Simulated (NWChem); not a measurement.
|  | SMILES | formula | geometry optimised at |
|---|---|---|---|
| A | NC[Si@H](N)F | CH7FN2Si | B3LYP/6-31G* (spherical d) |
| B | O=C(O)[SiH2]O | CH4O3Si | B3LYP/6-31G* (spherical d) |
| C | [Sn]=[Se] | SnSe, singlet | PBE0/def2-SVP |
| D | CCB(CC)CC | C6H15B | PBE0/def2-SVP |

Question: Rank by dipole moment, lowest first, as NWChem gives it at KT2/def2-SVP; def2 core potentials past Kr. Flexible species stand in one conformer each, which need not be the lowest.

Answer: D (0.11 D), B (1.70 D), A (1.97 D), C (2.49 D)
